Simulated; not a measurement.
The numbers below are computed, except where a source is named.
Q: Code: a radial shooting solver on a logarithmic mesh with Libxc functionals. Model: scalar-relativistic Kohn-Sham, LDA (Slater exchange, Perdew-Wang correlation), spin-polarised, spherical densities, finite nucleus; open shells are filled with parallel spins first (spin-orbit coupling, left out, can overturn this in heavy ions); Fermi nuclear charge, rms radius of each element as measured or else 0.836 A^(1/3) + 0.57 fm. Response by self-consistent Sternheimer equations with the Hartree and adiabatic LDA kernel, the relativistic mass of each level held fixed and spin-orbit coupling left out. For heavy and open-shell atoms this level of theory can miss by tens of per cent. Estimate the static dipole polarisabilities of Ru6+ ([Kr] 4d2) and Sr ([Kr] 5s2) and the C6 coefficients of the three pairs.

A: alpha = 1.902 and 178.4 bohr^3; C6 = 5.650 (Ru6+-Ru6+), 63.25 (Ru6+-Sr), 2755 (Sr-Sr) hartree bohr^6.

Cost: of two timed runs behind this, the shorter needed 0.88 s of wall time and the longer 0.97 s, on one thread (processor not recorded).
